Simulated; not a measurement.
Species: the berkelium ion Bk4+. Configuration: [Rn] 5f7 (the NIST ground configuration). Calculated with a radial shooting solver on a logarithmic mesh with Libxc functionals: scalar-relativistic Kohn-Sham, r2SCAN, spin-polarised, spherical densities, finite nucleus; open shells are filled with parallel spins first (spin-orbit coupling, left out, can overturn this in heavy ions); meta-GGA in the generalised Kohn-Sham scheme; Fermi nuclear charge, rms radius 5.82 fm (estimated from 0.836 A^(1/3) + 0.57 fm).

Normalised radial functions P(r) = r R(r), r in bohr:

```
   r/bohr * 5d down (the largest magnitude, 1.33, reaches the edge; | marks zero)
0.0005166                             *
0.0006014                             *
0.0007001                             *
0.0008085                             *
0.0009412                             *
 0.001096                             *
 0.001276                             *
 0.001485                             *
 0.001729                             *
 0.001997                             *
 0.002324                             *
 0.002706                             *
  0.00315                             *
 0.003667                             *
 0.004269                             *
  0.00493                             *
  0.00574                             *
 0.006682                             *
 0.007779                             *
 0.009056                             *
  0.01054                             *
  0.01218                             *
  0.01417                             |*
   0.0165                             |*
  0.01921                             |*
  0.02236                             | *
  0.02583                             |  *
  0.03007                             |  *
    0.035                             |    *
  0.04075                             |     *
  0.04744                             |      *
  0.05523                             |        *
  0.06378                             |         *
  0.07425                             |          *
  0.08644                             |          *
   0.1006                             |        *
   0.1171                             |      *
   0.1364                             | *
   0.1575                          *  |
   0.1834                    *        |
   0.2135                *            |
   0.2485              *              |
   0.2893               *             |
   0.3341                    *        |
   0.3889                             *
   0.4528                             |         *
   0.5271                             |                  *
   0.6137                             |                        *
   0.7144                             |                          *
    0.825                             |                        *
   0.9605                             |                    *
    1.118                             |              *
    1.302                             |         *
    1.515                             |     *
    1.764                             |  *
    2.037                             |*
    2.372                             *
    2.761                             *
    3.215                             *
    3.742                             *
    4.357                             *
    5.031                             *
    5.857                             *
    6.819                             *
```

5d down: eigenvalue -166.19 eV, 2 radial nodes at r = 0.145, 0.391 bohr, <r> = 0.784 bohr, 90 % of the charge inside 1.14 bohr.

Time and hardware: the calculation behind this took 0.38 s of wall time on one thread of Intel Xeon Platinum 8488C. The host was shared, so the time is rough.
